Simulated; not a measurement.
Computed with an electronic-structure code on PBE0-D4/def2-TZVP structures; ΔE is electronic, products minus reactants. CCSD(T)/CBS is the MP2 limit (def2-TZVPP, def2-QZVPP) plus CCSD(T) − MP2 in def2-TZVPP, frozen cores. This one scheme is used for every species. DFT in def2-TZVPP. B3LYP here is the variant with VWN-RPA as its local correlation; programs differ in this. Each species was taken in one conformer, which may not be the lowest.

Consider the substitution at a C–O bond: `S=COCS` + `OB[SiH3]` → `[SiH3]BOCS` + `OC=S`.

`S=COCS`:

Z-matrix (Å, degrees):
```
C
S 1 1.799
O 1 1.421 2 114.7
H 1 1.087 2 111.0 3 119.2
H 1 1.093 2 105.9 3 -122.3
H 2 1.343 1 96.2 3 -67.8
C 3 1.329 1 116.9 2 -71.8
S 7 1.607 3 123.7 1 179.4
H 7 1.094 3 113.7 1 -0.8
```

`OB[SiH3]`:

```xyz
8

O     1.621   -0.714    0.473
B     0.771    0.307    0.227
Si   -1.134   -0.097   -0.334
H     2.502   -0.428    0.734
H     1.164    1.441    0.348
H    -1.409    0.529   -1.659
H    -2.083    0.515    0.641
H    -1.433   -1.552   -0.430
```

`[SiH3]BOCS`:

Z-matrix (Å, degrees):
```
Si
B 1 2.023
H 1 1.492 2 109.8
H 1 1.491 2 109.6 3 117.3
H 1 1.488 2 113.3 3 -121.4
O 2 1.347 1 119.2 3 121.5
H 2 1.207 1 122.3 3 -57.9
C 6 1.413 2 121.6 1 178.5
S 8 1.798 6 113.2 2 -97.5
H 8 1.093 6 110.7 2 20.7
H 8 1.089 6 107.6 2 140.6
H 9 1.343 8 96.4 6 -70.0
```

`OC=S`:

Z-matrix (Å, degrees):
```
C
O 1 1.332
S 1 1.605 2 123.8
H 1 1.094 2 113.9 3 180.0
H 2 0.965 1 110.0 3 -180.0
```

```
             level  ΔE (kcal/mol)  difference from CCSD(T)/CBS
            PBE-D4            1.2                         -0.3
           PBE0-D4            1.2                         -0.3
          B3LYP-D4            1.2                         -0.3
           ωB97X-V            1.4                         -0.1
           ωB97M-V            1.3                         -0.2
            B2PLYP            1.5                          0.0
            r2SCAN            1.5                          0.0
              PBE0            1.1                         -0.4
     HF/def2-TZVPP            1.0                         -0.5
    MP2/def2-TZVPP            2.1                          0.6
SCS-MP2/def2-TZVPP            1.9                          0.4
CCSD(T)/def2-TZVPP            1.6                          0.1
    MP2/def2-QZVPP            2.0                          0.5
SCS-MP2/def2-QZVPP            1.7                          0.2
      HF/CBS(def2)            0.8                         -0.7
     MP2/CBS(def2)            2.0                          0.5
       CCSD(T)/CBS            1.5                            0
```

Largest T1 diagnostic among the species: 0.018.

CCSD(T)/CBS has its own doubt, a few kJ/mol and more with outer-core shells, so smaller differences from it don't rank the levels.

Wall times of runs on species here (5 to 12 atoms): PBE-D4/def2-TZVPP single point (4 runs), 1.3 to 3.1 s each on 2 to 4 threads; B3LYP-D4/def2-TZVPP single point (4 runs), 1.9 to 6.5 s each on 2 to 4 threads; wB97X-V/def2-TZVPP single point (4 runs), 3.6 to 9.5 s each on 2 to 4 threads; MP2/def2-QZVPP single point (3 runs), 11 to 28 s each on 2 to 4 threads; CCSD(T)/def2-TZVPP single point (4 runs), 5 s to 3.6 min each on 2 to 4 threads; PBE0-D4/def2-TZVP vibrational analysis (2 runs), 22 to 57 s each on 2 threads. They ran on various Arm Neoverse and Intel Xeon processors. The hosts were shared, and the program was a development build.
